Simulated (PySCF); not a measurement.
Al(H)2(F)(OMe2) (C2H8AlFO), SMILES COC.[F][AlH2] (of its parts, which are bonded in the computed structure), neutral, multiplicity 1. Atoms are numbered in the order given.

```xyz
13

Al     0.2693    -1.2473    -0.1169
H      1.6358    -1.5844     0.6265
H      0.1217    -1.4465    -1.6938
F     -1.1675    -1.4810     0.7566
C      1.3584     1.4631    -0.4890
O      0.2602     0.7217     0.0340
C     -0.9979     1.4031     0.0295
H      1.4779     2.3958     0.0840
H      2.2544     0.8394    -0.3689
H      1.1956     1.6897    -1.5556
H     -1.2877     1.6519    -1.0049
H     -0.9156     2.3194     0.6344
H     -1.7203     0.7082     0.4736
```

The structure is a stationary point at ωB97X-D3(BJ)/def2-SVP. The structure was generated by enumeration; whether it is a known compound was not checked.

These are C-PCM-PBE0/def2-SVP (PySCF 2.14.0) values and carry that method's errors.

The values are the electrostatic part of the solvation free energy, E(continuum) − E(gas) at the gas-phase geometry, in a cavity of scaled van der Waals radii (PySCF's table); cavitation and dispersion terms are not included. A continuum can't describe solvent molecules that bind to the metal. In vacuum the orbital gap is 8.17 eV. The dipole moment in vacuum is 5.58 D.

| solvent | ε | ΔG(elec) (kcal/mol) | dipole (D) | gap (eV) |
|---|---|---|---|---|
| water | 78.36 | -9.4 | 6.52 | 8.71 |
| chlorobenzene | 5.70 | -7.7 | 6.34 | 8.65 |
| ethylethanoate | 5.99 | -7.8 | 6.35 | 8.66 |
